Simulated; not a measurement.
Q: U+, 91 electrons, occupied as [Rn] 5f2 6d1 7s2 (not the ground configuration). Method: Dirac Kohn-Sham, PBE, spin-unpolarised, spherical densities, finite nucleus; open shells fill j = l - 1/2 first; Fermi nuclear charge, rms radius 5.8571 fm; computed with a radial shooting solver on a logarithmic mesh with Libxc functionals. Some entries of the table are withheld. Estimate them.

| orbital | occ. | eigenvalue (eV) | <r> (bohr) | <1/r> (bohr^-1) |
|---|---|---|---|---|
| 1s1/2 | 2 | -115656.9 | 0.01366 | 122.4 |
| 2s1/2 | 2 | -21611.74 | 0.05656 | 30.96 |
| 2p1/2 | 2 | -20862.51 | 0.04577 | 30.95 |
| 2p3/2 | 4 | -17035.90 | 0.05599 | 22.79 |
| 3s1/2 | 2 | -5464.591 | 0.1472 | 11.27 |
| 3p1/2 | 2 | -5118.818 | 0.1382 | 11.19 |
| 3p3/2 | 4 | -4237.223 | 0.1566 | 9.030 |
| 3d3/2 | 4 | -3681.157 | 0.1351 | 8.933 |
| 3d5/2 | 6 | -3502.227 | 0.1405 | 8.498 |
| 4s1/2 | 2 | -1401.079 | 0.3201 | 4.831 |
| 4p1/2 | 2 | -1244.297 | 0.3183 | 4.724 |
| 4p3/2 | 4 | -1014.466 | 0.3548 | 3.983 |
| 4d3/2 | 4 | -762.5023 | 0.3516 | 3.803 |
| 4d5/2 | 6 | -720.2141 | 0.3626 | 3.650 |
| 4f5/2 | 6 | -389.2096 | 0.3520 | 3.382 |
| 4f7/2 | 8 | -378.1931 | 0.3574 | 3.325 |
| 5s1/2 | 2 | -320.2180 | (1) | 2.142 |
| 5p1/2 | 2 | -259.2119 | 0.6946 | 2.032 |
| 5p3/2 | 4 | -204.8153 | 0.7731 | 1.759 |
| 5d3/2 | 4 | -114.9337 | 0.8656 | 1.538 |
| 5d5/2 | 6 | -106.8247 | 0.8932 | 1.481 |
| 6s1/2 | 2 | -57.7017 | 1.458 | 0.9147 |
| 6p1/2 | 2 | (2) | 1.620 | 0.8146 |
| 6p3/2 | 4 | (3) | 1.841 | 0.7020 |
| 5f5/2 | 2 | -14.0932 | 1.372 | 0.9675 |
| 5f7/2 | 0 | -13.1698 | 1.406 | 0.9442 |
| 7s1/2 | 2 | -10.4140 | 3.593 | 0.3512 |
| 6d3/2 | 1 | -10.1267 | 2.674 | 0.4783 |
| 6d5/2 | 0 | -9.4070 | 2.795 | 0.4561 |

A: 
(1) 5s1/2 <r> (bohr): 0.6679
(2) 6p1/2 eigenvalue (eV): -39.6834
(3) 6p3/2 eigenvalue (eV): -30.2932

Run time: the calculation behind this needed 0.21 s (wall time) on one thread (processor not recorded).
